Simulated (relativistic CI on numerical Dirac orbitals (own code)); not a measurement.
**Slater and spin-orbit integrals, Es¹⁹⁺**

Method of calculation: Dirac-Coulomb-Breit CI, KLI orbitals optimised for each configuration, model QED, unscaled Slater integrals (own radial code, finite nucleus).

Slater integrals F^k, G^k are unscaled and averaged over j, outside the closed core [Xe] 4f14; ζ comes from projecting the Hamiltonian with its Breit term on Σ l·s of the shell.

- 5d10.6s.5f: G^3(6s,5f) = 51104, ζ(5f) = 6611.3 cm⁻¹; <r>(6s) = 1.054, <r^2>(6s) = 1.231, <r>(5f) = 0.8178, <r^2>(5f) = 0.7597 (bohr units).
- 5d10.6s.6p: G^1(6s,6p) = 112300, ζ(6p) = 167700 cm⁻¹; <r>(6s) = 1.052, <r^2>(6s) = 1.225, <r>(6p) = 1.166, <r^2>(6p) = 1.51 (bohr units).
- 5d10.6s.6d: G^2(6s,6d) = 60618, ζ(6d) = 16975 cm⁻¹; <r>(6s) = 1.051, <r^2>(6s) = 1.223, <r>(6d) = 1.326, <r^2>(6d) = 1.957 (bohr units).

Averages of the first 10 configurations, taken without configuration mixing, which lowers the lowest level and can move excited configurations by several eV; other configurations of the list can lie among them:

| Configuration | Parity | States | Average energy above the lowest level (eV) |
| --- | --- | --- | --- |
| 5d10.6s2 | even | 1 | 0.8 |
| 5d10.6s.5f | odd | 28 | 21.5 |
| 5d10.6s.6p | odd | 12 | 51.5 |
| 5d10.6s.6d | even | 20 | 114.5 |
| 5d9.6s2.5f | odd | 140 | 150.0 |
| 5d10.6s.6f | odd | 28 | 174.6 |
| 5d10.5f.6d | odd | 140 | 135.3 |
| 5d10.6p.6d | odd | 60 | 167.6 |
| 5d10.5f.5g | odd | 252 | 174.9 |
| 5d10.5f2 | even | 91 | 44.3 |

The run behind this took 3.2 s (wall time) on one thread of Arm Neoverse N1. The host was shared with other jobs.
